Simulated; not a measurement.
Geometry optimisation, DFT PBEsol, scalar-relativistic, plane waves, PAW.

Input file:

```yaml
crystal:
  lattice:
    - [7.67918, 0.0, 0.0]
    - [0.0, 7.67918, 0.0]
    - [0.0, 0.0, 18.2555]
  atoms:
    - { symbol: H, position: [0.409392, 0.0, 0.054778] }
    - { symbol: H, position: [0.090608, 0.0, 0.054778] }
    - { symbol: H, position: [0.909392, 0.0, 0.054778] }
    - { symbol: H, position: [0.590608, 0.0, 0.054778] }
    - { symbol: H, position: [0.409392, 0.5, 0.054778] }
    - { symbol: H, position: [0.090608, 0.5, 0.054778] }
    - { symbol: H, position: [0.909392, 0.5, 0.054778] }
    - { symbol: H, position: [0.590608, 0.5, 0.054778] }
    - { symbol: Si, position: [0.25, 0.0, 0.1021884] }
    - { symbol: Si, position: [0.75, 0.0, 0.1021884] }
    - { symbol: Si, position: [0.25, 0.5, 0.1021884] }
    - { symbol: Si, position: [0.75, 0.5, 0.1021884] }
    - { symbol: Si, position: [0.25, 0.25, 0.1765495] }
    - { symbol: Si, position: [0.75, 0.25, 0.1765495] }
    - { symbol: Si, position: [0.25, 0.75, 0.1765495] }
    - { symbol: Si, position: [0.75, 0.75, 0.1765495] }
    - { symbol: Si, position: [0.0, 0.25, 0.2509107] }
    - { symbol: Si, position: [0.5, 0.25, 0.2509107] }
    - { symbol: Si, position: [0.0, 0.75, 0.2509107] }
    - { symbol: Si, position: [0.5, 0.75, 0.2509107] }
    - { symbol: Si, position: [0.0, 0.0, 0.3252718] }
    - { symbol: Si, position: [0.5, 0.0, 0.3252718] }
    - { symbol: Si, position: [0.0, 0.5, 0.3252718] }
    - { symbol: Si, position: [0.5, 0.5, 0.3252718] }
    - { symbol: Si, position: [0.25, 0.0969069, 0.3974419] }
    - { symbol: Si, position: [0.75, 0.0969069, 0.3974419] }
    - { symbol: Si, position: [0.25, 0.4030931, 0.3777218] }
    - { symbol: Si, position: [0.75, 0.4030931, 0.3777218] }
    - { symbol: B, position: [-0.0114546, 0.4147359, 0.4281176], spin: 1.0 }
magnetization:
  spin_polarized: true
basis:
  ecutwfc: 420.0
kpoints:
  mp_grid: { grid: [2, 2, 1] }
hamiltonian:
  xc: pbesol
  pseudopotentials: { kind: paw, paw: { folder: soft_1 } }
scf:
  occupations: { method: gaussian, width: 0.05 }
  lower_state_search: "off"
relax:
  f_tol: 0.03
  max_steps: 60
  adjacent_minimum: "off"
  constraints: [{ sites: [0, 1, 2, 3, 4, 5, 6, 7, 8, 9, 10, 11] }]
```

Launched with:

```bash
$ dft run input.yaml --threads 2 --pin off --max-ram 5120MiB --backend cpu --events-out ev --progress --plain --runs-dir out
```

Task: Where does it end, and by what steps?

Result: It converged. Limits of this set-up: coarse k mesh, thin slab, slab without dipole correction, PAW files made for another functional. After 10 steps the energy has fallen by 1.942 eV; Si25 moved furthest, 0.77 Å.

```csv
step,energy less start (eV),largest force component (eV/Å),accepted
0,0.0000,2.989,yes
1,-1.2331,1.540,yes
2,-1.6224,0.554,yes
3,-1.6669,0.173,yes
4,-1.7102,0.194,yes
5,-1.7821,0.317,yes
6,-1.8595,0.352,yes
7,-1.8931,0.340,yes
8,-1.9374,0.104,yes
9,-1.9412,0.042,yes
10,-1.9422,0.029,yes
```

```xyz
29
Lattice="7.6792 0.0000 0.0000 0.0000 7.6792 0.0000 0.0000 0.0000 18.2555" Properties=species:S:1:pos:R:3
H 3.144 0.000 1.000
H 0.696 0.000 1.000
H 6.983 0.000 1.000
H 4.535 0.000 1.000
H 3.144 3.840 1.000
H 0.696 3.840 1.000
H 6.983 3.840 1.000
H 4.535 3.840 1.000
Si 1.920 0.000 1.865
Si 5.759 0.000 1.865
Si 1.920 3.840 1.865
Si 5.759 3.840 1.865
Si 1.958 1.917 3.150
Si 5.684 1.919 3.156
Si 1.964 5.767 3.267
Si 5.752 5.760 3.247
Si -0.022 1.801 4.321
Si 3.806 2.007 4.586
Si 0.009 5.794 4.590
Si 3.877 5.801 4.709
Si -0.163 0.076 5.914
Si 4.030 0.116 6.013
Si -0.022 3.680 5.626
Si 3.922 3.848 6.121
Si 1.912 0.894 6.500
Si 5.836 0.573 7.515
Si 1.821 3.166 7.094
Si 5.937 2.961 7.138
B 0.025 3.452 7.721
```

Run time: 6.2 min on 2 threads of Arm Neoverse V2 (shared host), peak memory 1.6 GiB.
